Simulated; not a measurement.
H₃OSi, charge -1, singlet, geometry from GFN2-xTB (a state made from the parent by changing its charge) (a gas-phase anion, which may not be bound at this level); CCSD(T)/6-31G*.

The program was given this input:
Input:
```yaml
crystal:
  periodic: [false, false, false]
  atoms:
    - {symbol: O, position_ang: [1.11329667, -0.00428073, -0.15043225]}
    - {symbol: Si, position_ang: [-0.40739510, 0.00156647, 0.05504854]}
    - {symbol: H, position_ang: [-1.09537136, 1.34344815, -0.09927575]}
    - {symbol: H, position_ang: [-0.89761417, -0.45334084, 1.41538614]}
    - {symbol: H, position_ang: [-1.20985646, -0.87779208, -0.88333201]}
basis:
  gaussian:
    orbitals: 6-31G*
total_charge: -1
magnetization: {spin_polarized: false}
correlation: {method: ccsd_t}
```

It wrote (shortened):

```
Functional definition: HF
388 factors; integrals over basis functions are off by at most 8.5e-4 eV
mean field evaluation 1: about -9945.5102 eV, gradient 1.9e1 eV
mean field evaluation 2: about -9945.5232 eV, gradient 1.9e1 eV
mean field evaluation 4: about -9946.5527 eV, gradient 2.6e0 eV
mean field evaluation 8: about -9946.5738 eV, gradient 2.8e-4 eV
mean field evaluation 16: about -9946.5720 eV, gradient 5.3e-1 eV
mean field -9946.57381232 eV, -365.5298455730 hartree, gradient 9.2e-7 eV, S^2 0.000000; 0 other end points of the search recorded, 0 dependent functions left out
6 core orbitals not correlated
reference -9946.57381232 eV, -365.5298455730 hartree; 7, 7 occupied and 27, 27 virtual orbitals, 388 factors
second order -7.36674330 eV of doubles, -0.00000000 eV of singles
cycle   1  -7.50220876 eV  change   -1.4e-1 eV  update   8.7e-2
cycle   2  -7.74472010 eV  change   -2.4e-1 eV  update   2.8e-2
cycle   3  -7.83388185 eV  change   -8.9e-2 eV  update   1.5e-2
cycle   4  -7.82762218 eV  change    6.3e-3 eV  update   3.0e-3
cycle   5  -7.82705456 eV  change    5.7e-4 eV  update   1.0e-3
cycle   6  -7.82724661 eV  change   -1.9e-4 eV  update   3.0e-4
cycle   7  -7.82709488 eV  change    1.5e-4 eV  update   9.5e-5
cycle   8  -7.82705671 eV  change    3.8e-5 eV  update   2.7e-5
cycle   9  -7.82706384 eV  change   -7.1e-6 eV  update   8.3e-6
perturbative correction -0.17603063 eV, -0.0064690064 hartree
Total energy: -9954.57690679 eV, -365.8239538700 hartree
```
